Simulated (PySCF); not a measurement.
# Computed properties of B(H)3(OH2) (BH5O), SMILES B.O (of its parts, which are bonded in the computed structure), neutral, multiplicity 1

B(H)3(OH2) (BH5O), SMILES B.O (of its parts, which are bonded in the computed structure), neutral, multiplicity 1. The structure is a stationary point at B3LYP-D3(BJ)/def2-TZVP. Other conformers were not sampled. All values are computed for the isolated molecule unless a solvent is named; none is compared with measurement here.

**Structure.** The optimised structure has Cs symmetry. All 15 harmonic modes at B3LYP-D3(BJ)/def2-TZVP (PySCF) are real, so it is a minimum.

**Vibrations.** The strongest infrared lines (harmonic, unscaled, degenerate partners summed) lie at 2577 cm⁻¹ (208 km/mol, H 89 %, B 11 %), 2547 cm⁻¹ (205 km/mol, H 90 %, B 10 %), 588 cm⁻¹ (172 km/mol, H 92 %). The softest mode is at 163 cm⁻¹ and the zero-point energy is 34.5 kcal/mol.

**Electronic structure.** B3LYP/def2-TZVPD (PySCF) places the frontier levels at -8.05 and -1.22 eV, a gap of 6.83 eV, and gives a dipole moment of 4.27 D and a mean polarisability of 28.1 bohr³.

**Excitations.** TDDFT-PBE0/def2-TZVPD (PySCF) has S1 at 6.09 eV (203 nm, f = 0.002, weak); the most intense of the 10 singlets computed lies at 8.28 eV (f = 0.07). T1 (TDA) is at 5.89 eV. No vertical singlet excitation falls in the visible range (under 3.1 eV).

**NMR.** GIAO shifts at PBE0/pcSseg-2 (PySCF) (non-relativistic, atoms alike by connectivity averaged): ¹H from 2.8 to 3.7 ppm against TMS; ¹¹B at -5.6 ppm against BF3.
